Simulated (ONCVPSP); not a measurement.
## Cs (Z = 55) ONCV: all-electron and pseudo phase curves

* Element: caesium (Cs)
* Generator: ONCVPSP 4.0.1
* Type: optimised norm-conserving Vanderbilt (ONCV)
* Functional: BLYP
* Relativity: scalar-relativistic
* Frozen core: [Kr] 4d10 5s2
* Valence charge: 7
* Reference configuration: 5p6 6s1
* Partial waves: 6s: rc 3.70 bohr, ncon 4, nbas 7, qcut 1.5 1/bohr, 2 projectors, debl 1.9 Ha; 5p: rc 2.10 bohr, ncon 3, nbas 7, qcut 3.9 1/bohr, 2 projectors, debl 3.3 Ha; d scattering state at 0.22 Ha: rc 3.75 bohr, ncon 4, nbas 9, qcut 2.4 1/bohr, 1 projector
* Local potential: polynomial inside 1.35 bohr (lpopt 5, dvloc0 1 Ha)
* Core correction: Teter function, fcfact 2.75, rcfact 1.2

In the d channel the program set the typed energies aside and used 0.050 Ha.

The phase is arctan(r·R′/R) of the radial function R(r), unwrapped; energies in Ha, scanned from -2 to 5 Ha. A pole is an energy at which the radial function vanishes at the test radius. The pseudo phase is shifted by a multiple of π to meet the all-electron one at the reference energy, and phase errors are pseudo minus all-electron; the curves can meet again beyond the range given. Levels narrower than the energy grid can be missing from the lists of poles.

```
channel  radius (bohr)  reference energy (Ha)  poles, all-electron     poles, pseudo  unbroken range about the reference energy with phases within 0.05 rad  phase error 1 Ha above the reference energy (rad)
      s           3.76                  -0.07    -0.96, 0.80, 3.25  0.66, 1.18, 3.12                                                            -0.8 to 0.7                                             -0.133
      p           2.13                  -0.49                 0.78        0.77, 4.37                                                              below 3.4                                             -0.001
      d           3.81                   0.05     0.30, 1.92, 4.48  0.30, 2.35, 2.89                                                              below 0.6                                             +0.457
```

Note: ghosts flagged at negative energy: s at -110.3 eV; GHOST(+) flagged for s at 28.7 eV, d at 75.3 eV, p at 118.9 eV. A true bound ghost makes a file unfit for plane-wave use.

Phases in the s channel:

```csv
E (Ha),all-electron,pseudo
-1.98,1.402,-1.734
-1.80,1.389,-1.744
-1.62,1.374,-1.756
-1.44,1.353,-1.771
-1.26,1.319,-1.790
-1.08,1.214,-1.815
-0.90,-1.739,-1.849
-0.72,-1.857,-1.900
-0.54,-1.956,-1.984
-0.36,-2.132,-2.152
-0.18,-2.599,-2.607
0.00,-3.700,-3.705
0.18,-4.304,-4.325
0.36,-4.516,-4.544
0.54,-4.621,-4.657
0.72,-4.688,-4.741
0.90,-4.743,-4.853
1.08,-4.796,-7.455
1.26,-4.861,-7.931
1.44,-4.966,-8.072
1.62,-5.221,-8.340
1.80,-6.295,-9.436
1.98,-7.351,-10.486
2.16,-7.597,-10.733
2.34,-7.694,-10.832
2.52,-7.748,-10.888
2.70,-7.784,-10.927
2.88,-7.811,-10.958
3.06,-7.833,-10.986
3.24,-7.854,-11.016
3.42,-7.873,-11.052
3.60,-7.893,-11.110
3.78,-7.915,-11.249
3.96,-7.944,-12.233
4.14,-7.984,-13.789
4.32,-8.052,-13.970
4.50,-8.202,-14.032
4.68,-8.805,-14.066
4.86,-10.331,-14.089
```

Timing: the ONCVPSP run behind this took 4.6 s on one thread (processor not recorded).
